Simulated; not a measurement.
Species: As4+. Configuration: [Ne] 3s2 3p5.75 3d10 4s1 4d0.25 (fractional occupations, a model configuration). All-electron calculation, Dirac Kohn-Sham, B86b exchange with PBE correlation, spin-unpolarised, spherical densities, finite nucleus; open shells fill j = l - 1/2 first; Fermi nuclear charge, rms radius 4.0968 fm. Program: a radial shooting solver on a logarithmic mesh with Libxc functionals.

Normalised radial functions P(r) = r R(r) (large component), r in bohr:

```
   r/bohr * 3s1/2, o 3p3/2, + 4d5/2 (the largest magnitude, 1.45, reaches the edge; | marks zero, & curves that meet)
 0.003006                             &  *
 0.003444                             &  *
 0.003946                             &  *
 0.004521                             &   *
 0.005179                             &   *
 0.005934                             &   *
 0.006853                             &    *
 0.007851                             &    *
 0.008995                             +o    *
  0.01031                             +o    *
  0.01181                             +o     *
  0.01353                             +o     *
   0.0155                             +o      *
  0.01775                             + o     *
  0.02034                             + o     *
   0.0233                             +  o    *
   0.0267                             +  o    *
  0.03059                             +   o   *
  0.03505                             +    o *
  0.04015                             +     &
    0.046                             +   *  o
   0.0527                             + *      o
  0.06038                            *+         o
  0.06917                          *  +          o
  0.07925                       *     |+          o
   0.0908                    *        |+           o
    0.104                 *           |+            o
   0.1201               *             | +          o
   0.1376              *              | +         o
   0.1577               *             |  +      o
   0.1807                 *           |  +   o
    0.207                     *       |  o+
   0.2371                           & |    +
   0.2717                     o       |    &
   0.3113               o             |     +     *
   0.3566          o                  |     +           *
   0.4086      o                      |     +                *
   0.4681    o                        |     +                   *
   0.5363   o                         |    +                     *
   0.6144     o                       |   +                    *
   0.7039       o                     |  +                  *
   0.8064           o                 |+                *
   0.9239               o            +|            *
    1.059                   o      +  |        *
    1.213                      o+     |    *
    1.389                     +   o   |  *
    1.592                   +       o | *
    1.824                 +          o|*
    2.106                +            &
    2.413                +            &
    2.765                 +           &
    3.167                   +         &
    3.629                     +       &
    4.157                        +    &
    4.763                          +  &
    5.457                           + &
    6.252                            +&
    7.163                             &
    8.206                             &
```

3s1/2: eigenvalue -244.77 eV, 2 radial nodes at r = 0.0587, 0.248 bohr, <r> = 0.596 bohr, 90 % of the charge inside 0.890 bohr. 3p3/2: eigenvalue -186.41 eV, 1 radial node at r = 0.224 bohr, <r> = 0.617 bohr, 90 % of the charge inside 0.945 bohr. 4d5/2 (empty): eigenvalue -28.429 eV, 1 radial node at r = 0.869 bohr, <r> = 2.50 bohr, 90 % of the charge inside 3.70 bohr.

Time and hardware: the run behind this needed 0.11 s of wall time on one thread (processor not recorded).
